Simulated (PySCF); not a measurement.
From one molecule to another.

First species: Mo(NH)F4 (singlet state).
Bonds: Mo1–N2, Mo1–F4, Mo1–F5, Mo1–F6, Mo1–F7. Hydrogens: H3 on N2.

Second species: C₈H₁₁N.
InChI=1S/C8H11N/c1-2-7-5-3-4-6-8(7)9/h3-6H,2,9H2,1H3

Levels: B3LYP/def2-SVPD for HOMO energy, LUMO energy, HOMO–LUMO gap and static isotropic polarisability; TDDFT B3LYP/def2-SVPD for lowest singlet excitation; TDA B3LYP/def2-SVPD for lowest triplet excitation (Tamm–Dancoff). Geometries: PBE0-D3(BJ)/def2-SVP. All species are isolated and taken at one optimised geometry (atoms past krypton carry core potentials, spin–orbit coupling is left out); the electronic structure was computed with PySCF and density fitting.

Dipoles, sizes and rotational constants follow the conformer. The torsions of the flexible species, by atom-mapped SMILES:
- `[CH3:1][CH2:2][c:3]1[cH:4][cH:5][cH:6][cH:7][c:8]1[NH2:9]`: C1–C2–C3–C4 -98°, H–N9–C8–C7 18°, H–N9–C8–C7 155°

Values for the first species:

| Quantity | Value |
| --- | --- |
| HOMO energy | -10.20 eV |
| LUMO energy | -4.63 eV |
| HOMO–LUMO gap | 5.57 eV |
| Lowest singlet excitation | 4.05 eV |
| Lowest triplet excitation (Tamm–Dancoff) | 3.86 eV |
| Static isotropic polarisability | 49.5 au |

Q: Estimate the same properties for the second species, and the change in each.

A: 
| property | first | second | second less first |
| --- | --- | --- | --- |
| HOMO energy | -10.20 eV | -5.65 eV | +4.55 eV |
| LUMO energy | -4.63 eV | -0.23 eV | +4.40 eV |
| HOMO–LUMO gap | 5.57 eV | 5.42 eV | -0.15 eV |
| lowest singlet excitation | 4.05 eV | 4.70 eV | +0.65 eV |
| lowest triplet excitation (Tamm–Dancoff) | 3.86 eV | 3.85 eV | -0.01 eV |
| static isotropic polarisability | 49.5 au | 104.8 au | +55.3 au |

On the first: The principal polarisabilities are 47.5, 47.5 and 53.5 au; their mean is the isotropic value. No computed singlet falls in the visible range (750 to 380 nm, 1.65 to 3.26 eV); S1 lies 0.79 eV above its blue end. Atoms past krypton carry effective core potentials; spin–orbit coupling is left out.

On the second: In wavenumbers S1 is 37900 cm⁻¹ (1 eV = 8065.54 cm⁻¹). The polarisability is 15.53 Å³ as a volume (1 au = 0.148185 Å³), or 1.59 au for each of the 66 electrons.

Time and hardware: of two timed runs behind this (TDDFT B3LYP/def2-SVPD; inputs of 7 to 20 atoms), the shorter took 88 s of wall time and the longer 6.5 min, on one thread (processor not recorded).
